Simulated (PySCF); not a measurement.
PySCF input (CCSD(T)/cc-pVDZ):

```python
from pyscf import gto, scf, mp, cc as ccmod

mol = gto.M(
    atom='''
    Al    0.26089531    0.21329292    0.23677331
    O     1.18655868   -0.44770898   -0.94995563
    F    -1.43156761    0.08987376    0.50239912
    ''',
    basis='cc-pvdz',
    charge=-1,
    spin=1,
    verbose=4,
)

mf = scf.UHF(mol)
mf.conv_tol = 1e-10
mf.max_cycle = 100
mf.kernel()
mo, _, stable, _ = mf.stability(return_status=True)
if not stable:
    mf.kernel(mf.make_rdm1(mo, mf.mo_occ))
mp2 = mp.MP2(mf, frozen=7).run()
cc = ccmod.CCSD(mf, frozen=7)
cc.max_cycle = 100
cc.kernel()
et = cc.ccsd_t()
print(f'E(CCSD(T)) = {cc.e_tot + et:.9f}')
```

Output:

```
PySCF version 2.14.0

[INPUT] verbose = 4
[INPUT] num. atoms = 3
[INPUT] num. electrons = 31
[INPUT] charge = -1
[INPUT] spin (= nelec alpha-beta = 2S) = 1
[INPUT] symmetry False subgroup None
[INPUT] Mole.unit = angstrom
[INPUT] Symbol           X                Y                Z      unit          X                Y                Z       unit  Magmom
[INPUT]  1 Al     0.260895310000   0.213292920000   0.236773310000 AA    0.493020683084   0.403065203109   0.447436709507 Bohr   0.0
[INPUT]  2 O      1.186558680000  -0.447708980000  -0.949955630000 AA    2.242270935925  -0.846047355708  -1.795155971189 Bohr   0.0
[INPUT]  3 F     -1.431567610000   0.089873760000   0.502399120000 AA   -2.705270711698   0.169836792185   0.949396742022 Bohr   0.0

nuclear repulsion = 82.0515630100308
number of shells = 15
number of NR pGTOs = 93
number of NR cGTOs = 46
basis = cc-pvdz
ecp = {}

******** <class 'pyscf.scf.uhf.UHF'> ********
method = UHF
initial guess = minao
damping factor = 0
level_shift factor = 0
DIIS = <class 'pyscf.scf.diis.CDIIS'>
diis_start_cycle = 1
diis_space = 8
diis_damp = 0
SCF conv_tol = 1e-10
SCF conv_tol_grad = None
SCF max_cycles = 100
direct_scf = True
direct_scf_tol = 1e-13
number electrons alpha = 16  beta = 15
Set gradient conv threshold to 1e-05
init E= -415.942145191064
  alpha nocc = 16  HOMO = -0.163433920554279  LUMO = 0.0486259252496399
  beta  nocc = 15  HOMO = -0.48074176049001  LUMO = -0.163433920554279

WARN: HOMO -0.163433920554279 >= LUMO -0.163433920554279

cycle= 1 E= -416.04986749095  delta_E= -0.108  |g|= 0.701  |ddm|= 1.13
  alpha nocc = 16  HOMO = 0.06741431492601  LUMO = 0.31345919637313
  beta  nocc = 15  HOMO = 0.0634583495063934  LUMO = 0.234648899535277
  HOMO = 0.067414314926  LUMO = 0.234648899535  gap/eV = 4.55068
cycle= 2 E= -416.024484320981  delta_E= 0.0254  |g|= 0.769  |ddm|= 1.01
  alpha nocc = 16  HOMO = -0.0773322788923574  LUMO = 0.29826613418357
  beta  nocc = 15  HOMO = -0.164229432622813  LUMO = 0.221839997308077
  HOMO = -0.0773322788924  LUMO = 0.221839997308  gap/eV = 8.14089
cycle= 3 E= -416.277710036481  delta_E= -0.253  |g|= 0.0924  |ddm|= 0.53
  alpha nocc = 16  HOMO = -0.0841180187998063  LUMO = 0.302853082504305
  beta  nocc = 15  HOMO = -0.147970623361721  LUMO = 0.23471661290103
  HOMO = -0.0841180187998  LUMO = 0.234716612901  gap/eV = 8.67593
cycle= 4 E= -416.28299003815  delta_E= -0.00528  |g|= 0.0335  |ddm|= 0.0966
  alpha nocc = 16  HOMO = -0.0908507345234497  LUMO = 0.304443705744466
  beta  nocc = 15  HOMO = -0.153582031349118  LUMO = 0.242412433889605
  HOMO = -0.0908507345234  LUMO = 0.24241243389  gap/eV = 9.06855
cycle= 5 E= -416.284552411068  delta_E= -0.00156  |g|= 0.0108  |ddm|= 0.0674
  alpha nocc = 16  HOMO = -0.0925970886931804  LUMO = 0.303794226947929
  beta  nocc = 15  HOMO = -0.153157813380271  LUMO = 0.244361231884399
  HOMO = -0.0925970886932  LUMO = 0.244361231884  gap/eV = 9.16910
cycle= 6 E= -416.284940275966  delta_E= -0.000388  |g|= 0.00439  |ddm|= 0.0417
  alpha nocc = 16  HOMO = -0.0928223374384451  LUMO = 0.303647120627259
  beta  nocc = 15  HOMO = -0.152343277330387  LUMO = 0.244076481260573
  HOMO = -0.0928223374384  LUMO = 0.244076481261  gap/eV = 9.16748
cycle= 7 E= -416.284999754061  delta_E= -5.95e-05  |g|= 0.00206  |ddm|= 0.0143
  alpha nocc = 16  HOMO = -0.0930566907975594  LUMO = 0.303859294673209
  beta  nocc = 15  HOMO = -0.152021260676329  LUMO = 0.244138635036854
  HOMO = -0.0930566907976  LUMO = 0.244138635037  gap/eV = 9.17555
cycle= 8 E= -416.285016544393  delta_E= -1.68e-05  |g|= 0.000939  |ddm|= 0.00838
  alpha nocc = 16  HOMO = -0.093074898524895  LUMO = 0.303899869399413
  beta  nocc = 15  HOMO = -0.152023451967136  LUMO = 0.243936558720466
  HOMO = -0.0930748985249  LUMO = 0.24393655872  gap/eV = 9.17055
cycle= 9 E= -416.285020707608  delta_E= -4.16e-06  |g|= 0.000589  |ddm|= 0.00407
  alpha nocc = 16  HOMO = -0.0931238512312644  LUMO = 0.303914313031274
  beta  nocc = 15  HOMO = -0.152123428070311  LUMO = 0.243900700415457
  HOMO = -0.0931238512313  LUMO = 0.243900700415  gap/eV = 9.17091
cycle= 10 E= -416.285022569889  delta_E= -1.86e-06  |g|= 0.000446  |ddm|= 0.00242
  alpha nocc = 16  HOMO = -0.0931670029436633  LUMO = 0.303908848365114
  beta  nocc = 15  HOMO = -0.152431666521824  LUMO = 0.243876829591356
  HOMO = -0.0931670029437  LUMO = 0.243876829591  gap/eV = 9.17143
cycle= 11 E= -416.28502410673  delta_E= -1.54e-06  |g|= 0.000321  |ddm|= 0.00258
  alpha nocc = 16  HOMO = -0.0932054504610509  LUMO = 0.303899809783291
  beta  nocc = 15  HOMO = -0.152913628921057  LUMO = 0.243865558587306
  HOMO = -0.0932054504611  LUMO = 0.243865558587  gap/eV = 9.17217
cycle= 12 E= -416.285025310146  delta_E= -1.2e-06  |g|= 0.000152  |ddm|= 0.00355
  alpha nocc = 16  HOMO = -0.0932247179037162  LUMO = 0.303886882051138
  beta  nocc = 15  HOMO = -0.153151962937522  LUMO = 0.243854184609218
  HOMO = -0.0932247179037  LUMO = 0.243854184609  gap/eV = 9.17238
cycle= 13 E= -416.285025500963  delta_E= -1.91e-07  |g|= 6.02e-05  |ddm|= 0.00147
  alpha nocc = 16  HOMO = -0.0932272373405238  LUMO = 0.303883906017534
  beta  nocc = 15  HOMO = -0.15317811435463  LUMO = 0.243854659652383
  HOMO = -0.0932272373405  LUMO = 0.243854659652  gap/eV = 9.17247
cycle= 14 E= -416.285025519602  delta_E= -1.86e-08  |g|= 3.75e-05  |ddm|= 0.000363
  alpha nocc = 16  HOMO = -0.093226753950157  LUMO = 0.303882655466293
  beta  nocc = 15  HOMO = -0.15318451749892  LUMO = 0.243856008095059
  HOMO = -0.0932267539502  LUMO = 0.243856008095  gap/eV = 9.17249
cycle= 15 E= -416.28502552472  delta_E= -5.12e-09  |g|= 2.25e-05  |ddm|= 0.000145
  alpha nocc = 16  HOMO = -0.0932272155585876  LUMO = 0.303881164910403
  beta  nocc = 15  HOMO = -0.153180899433759  LUMO = 0.243855748930799
  HOMO = -0.0932272155586  LUMO = 0.243855748931  gap/eV = 9.17249
cycle= 16 E= -416.285025527266  delta_E= -2.55e-09  |g|= 1.19e-05  |ddm|= 0.000117
  alpha nocc = 16  HOMO = -0.0932274482472781  LUMO = 0.303880562819371
  beta  nocc = 15  HOMO = -0.153174291726595  LUMO = 0.243855399611911
  HOMO = -0.0932274482473  LUMO = 0.243855399612  gap/eV = 9.17249
cycle= 17 E= -416.285025527837  delta_E= -5.71e-10  |g|= 6.44e-06  |ddm|= 5.2e-05
  alpha nocc = 16  HOMO = -0.0932272212562442  LUMO = 0.303880218099994
  beta  nocc = 15  HOMO = -0.153171284962692  LUMO = 0.243855742254317
  HOMO = -0.0932272212562  LUMO = 0.243855742254  gap/eV = 9.17249
cycle= 18 E= -416.285025527991  delta_E= -1.54e-10  |g|= 3.02e-06  |ddm|= 2.83e-05
  alpha nocc = 16  HOMO = -0.093227135904943  LUMO = 0.303879916109817
  beta  nocc = 15  HOMO = -0.153170157280927  LUMO = 0.243856060239704
  HOMO = -0.0932271359049  LUMO = 0.24385606024  gap/eV = 9.17250
cycle= 19 E= -416.285025528024  delta_E= -3.35e-11  |g|= 1.17e-06  |ddm|= 1.27e-05
  alpha nocc = 16  HOMO = -0.0932270574153797  LUMO = 0.303879873251738
  beta  nocc = 15  HOMO = -0.153170414753879  LUMO = 0.243856172045219
  HOMO = -0.0932270574154  LUMO = 0.243856172045  gap/eV = 9.17250
Extra cycle  E= -416.285025528026  delta_E= -2.05e-12  |g|= 8.23e-07  |ddm|= 1.9e-06
converged SCF energy = -416.285025528026  <S^2> = 0.76156347  2S+1 = 2.0115302
uhf_internal: lowest eigs of H = [0.0938607  0.18018108 0.20553648]
<class 'pyscf.scf.uhf.UHF'> wavefunction is stable in the internal stability analysis

******** <class 'pyscf.mp.ump2.UMP2'> ********
nocc = (np.int64(9), np.int64(8)), nmo = (39, 39)
frozen orbitals 7
E(UMP2) = -416.727235832786  E_corr = -0.44221030475954
E(SCS-UMP2) = -416.708819857859  E_corr = -0.423794329833117
E_corr(same-spin) = -0.123297733705766
E_corr(oppo-spin) = -0.318912571053773

******** <class 'pyscf.cc.uccsd.UCCSD'> ********
CC2 = 0
CCSD nocc = (np.int64(9), np.int64(8)), nmo = (39, 39)
frozen orbitals 7
max_cycle = 100
direct = 0
conv_tol = 1e-07
conv_tol_normt = 1e-06
diis_space = 6
diis_start_cycle = 0
diis_start_energy_diff = 1e+09
Init t2, MP2 energy = -0.442210313892513
Init E_corr(UCCSD) = -0.442210313893367
cycle = 1  E_corr(UCCSD) = -0.422468536715595  dE = 0.0197417772  norm(t1,t2) = 0.147842
cycle = 2  E_corr(UCCSD) = -0.441614483787804  dE = -0.0191459471  norm(t1,t2) = 0.0633206
cycle = 3  E_corr(UCCSD) = -0.439406010352474  dE = 0.00220847344  norm(t1,t2) = 0.0555127
cycle = 4  E_corr(UCCSD) = -0.44177252278521  dE = -0.00236651243  norm(t1,t2) = 0.0187697
cycle = 5  E_corr(UCCSD) = -0.442311235774784  dE = -0.00053871299  norm(t1,t2) = 0.00599434
cycle = 6  E_corr(UCCSD) = -0.442118582292098  dE = 0.000192653483  norm(t1,t2) = 0.00346689
cycle = 7  E_corr(UCCSD) = -0.442038059325496  dE = 8.05229666e-05  norm(t1,t2) = 0.0018086
cycle = 8  E_corr(UCCSD) = -0.442123812346834  dE = -8.57530213e-05  norm(t1,t2) = 0.00106325
cycle = 9  E_corr(UCCSD) = -0.442149814971575  dE = -2.60026247e-05  norm(t1,t2) = 0.000625022
cycle = 10  E_corr(UCCSD) = -0.442135633557773  dE = 1.41814138e-05  norm(t1,t2) = 0.000301208
cycle = 11  E_corr(UCCSD) = -0.442146768781735  dE = -1.1135224e-05  norm(t1,t2) = 0.000184347
cycle = 12  E_corr(UCCSD) = -0.442138057920806  dE = 8.71086093e-06  norm(t1,t2) = 0.000104905
cycle = 13  E_corr(UCCSD) = -0.442137278140211  dE = 7.79780595e-07  norm(t1,t2) = 5.1981e-05
cycle = 14  E_corr(UCCSD) = -0.442136163096913  dE = 1.1150433e-06  norm(t1,t2) = 3.15458e-05
cycle = 15  E_corr(UCCSD) = -0.442136085224935  dE = 7.78719788e-08  norm(t1,t2) = 1.53962e-05
cycle = 16  E_corr(UCCSD) = -0.44213626120736  dE = -1.75982425e-07  norm(t1,t2) = 8.77242e-06
cycle = 17  E_corr(UCCSD) = -0.442136578439629  dE = -3.17232269e-07  norm(t1,t2) = 4.56859e-06
cycle = 18  E_corr(UCCSD) = -0.442136486445392  dE = 9.19942375e-08  norm(t1,t2) = 2.41522e-06
cycle = 19  E_corr(UCCSD) = -0.442136588736418  dE = -1.02291026e-07  norm(t1,t2) = 1.68411e-06
cycle = 20  E_corr(UCCSD) = -0.442136563106584  dE = 2.56298339e-08  norm(t1,t2) = 1.17829e-06
cycle = 21  E_corr(UCCSD) = -0.442136568901471  dE = -5.79488635e-09  norm(t1,t2) = 6.18645e-07
UCCSD converged
E(UCCSD) = -416.7271620969275  E_corr = -0.4421365689014705
UCCSD(T) correction = -0.0127731604392465
E(CCSD(T)) = -416.739935257
```
